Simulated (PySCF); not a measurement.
C$_{4}$H$_{12}$AlIN$_{2}$, SMILES `C[N](C)[Al]([I])[N](C)C` (C–N–Al–I torsion -20°, I–Al–N–C torsion -20°), neutral singlet in the gas phase. 

Cartesian coordinates (Å):
```xyz
20

C     -2.6755     0.7336     1.1369
N     -1.5376     0.2478     0.3796
C     -1.8895    -0.8314    -0.5242
Al     0.1046     0.9302     0.4937
I      0.3646     3.2443     1.3916
N      1.5705     0.0457    -0.0010
C      2.8344     0.6804    -0.3235
C      1.6384    -1.4017    -0.0765
H     -3.1068    -0.0586     1.7818
H     -3.4884     1.0880     0.4716
H     -2.3897     1.5746     1.7864
H     -2.6996    -0.5285    -1.2178
H     -2.2485    -1.7308     0.0169
H     -1.0292    -1.1348    -1.1397
H      2.7659     1.7740    -0.2234
H      3.6481     0.3350     0.3457
H      3.1520     0.4563    -1.3620
H      1.8566    -1.7577    -1.1043
H      2.4374    -1.8025     0.5791
H      0.6921    -1.8641     0.2419
```
Charge 0, multiplicity 1.

All levels are single points at this geometry (B3LYP-D3(BJ)/def2-SVP); Pople sets use spherical d functions. Orbital energies aren't observables, and empty levels follow the basis.

M06-2X/6-31G* (LANL2DZ on I) in PySCF gives dipole (D) = 2.94.

Estimate the dipole (D) from each of these levels: B3LYP-D3(BJ)/def2-TZVP in PySCF; M06-2X/def2-TZVP in PySCF; PBE-D3(BJ)/def2-TZVP in PySCF; B3LYP/6-31G* (LANL2DZ on I) in PySCF; B3LYP/LANL2DZ in PySCF.


| level | dipole (D) |
|---|---|
| B3LYP-D3(BJ)/def2-TZVP in PySCF | 2.18 |
| M06-2X/def2-TZVP in PySCF | 2.28 |
| PBE-D3(BJ)/def2-TZVP in PySCF | 2.14 |
| B3LYP/6-31G* (LANL2DZ on I) in PySCF | 2.89 |
| B3LYP/LANL2DZ in PySCF | 3.15 |
